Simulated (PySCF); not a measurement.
Si(OH)2(OMe)(SeH), CH6O3SeSi, SMILES O[Si](O)(OC)[SeH] (CAM-B3LYP/def2-SVP optimised geometry):

```
12

C      0.675    -2.164    -1.745
O      0.949    -1.561    -0.505
Si     0.494    -0.065     0.000
O      0.999     1.166    -0.967
O      1.202     0.189     1.462
Se    -1.776    -0.065     0.000
H     -0.409    -2.235    -1.936
H      1.132    -1.600    -2.575
H      1.095    -3.180    -1.742
H      1.845     1.561    -0.726
H      1.110    -0.491     2.137
H     -1.845     1.401     0.000
```

Method: CAM-B3LYP/def2-TZVP (PySCF 2.14.0).

Question: What are the frontier orbital energies and the dipole moment?

Answer: HOMO-2 -10.12 eV, HOMO-1 -9.75 eV, HOMO -8.37 eV, LUMO 1.17 eV, LUMO+1 1.42 eV; dipole moment 1.19 D.

On the same geometry PBE/def2-TZVP (PySCF 2.14.0) gives HOMO-2 -7.13 eV, HOMO-1 -6.90 eV, HOMO -5.90 eV, LUMO -0.66 eV, LUMO+1 -0.44 eV; dipole moment 1.19 D.

Meta-Löwdin charges at CAM-B3LYP/def2-TZVP: C1 -0.10, O2 -0.63, Si3 1.39, O4 -0.76, O5 -0.76, Se6 -0.27, H7 0.11, H8 0.11, H9 0.12, H10 0.36, H11 0.36, H12 0.08.
